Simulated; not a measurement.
Reactions of C₂H₉NSn, SMILES `[CH3][SnH]([CH3])[NH2]`.

Calculated with an electronic-structure code (gas phase, PBE0-D4/def2-TZVP geometries, no zero-point term in ΔE). CCSD(T)/CBS is the MP2 limit (def2-TZVPP, def2-QZVPP) plus CCSD(T) − MP2 in def2-TZVPP, frozen cores. This one scheme is used for every species. No spin–orbit coupling; open shells (•) take unrestricted orbitals. Elements past krypton have def2 core potentials. For Sn outer-core shells are correlated without core-valence functions, which leaves a few kJ/mol of doubt a bond. One conformer a species, not always the lowest.

```csv
reaction,CCSD/CBS(def2) (kJ/mol),HF/CBS(def2) (kJ/mol),CCSD(T)/CBS(def2) (kJ/mol)
`[CH3][SnH]([CH3])[NH2]` → `[CH3][Sn][CH3]` + NH₃,67,51,72
`[CH3][SnH]([CH3])[NH2]` → `[CH3]`• + `[CH3][SnH][NH2]`•,300,191,309
`[CH3][SnH]([CH3])[NH2]` + H₂O → `[CH3][SnH]([CH3])[OH]` + NH₃,-30,-37,-30
`[CH3][SnH]([CH3])[NH2]` + CH₃OH → `C[O][SnH]([CH3])[NH2]` + CH₄,-51,-58,-52
`[CH3][SnH]([CH3])[NH2]` + HCl → `[CH3][SnH]([NH2])[Cl]` + CH₄,-126,-148,-124
```

Largest T1 diagnostic: 0.016, for `[CH3][SnH][NH2]`•.

Wall-clock times of runs on species here: PBE0-D4/def2-TZVP vibrational analysis (11 runs), 0.8 s to 3.3 min each. They ran on 2 to 4 threads of various AMD EPYC and Arm Neoverse processors (where recorded). Some shared hosts; development build.
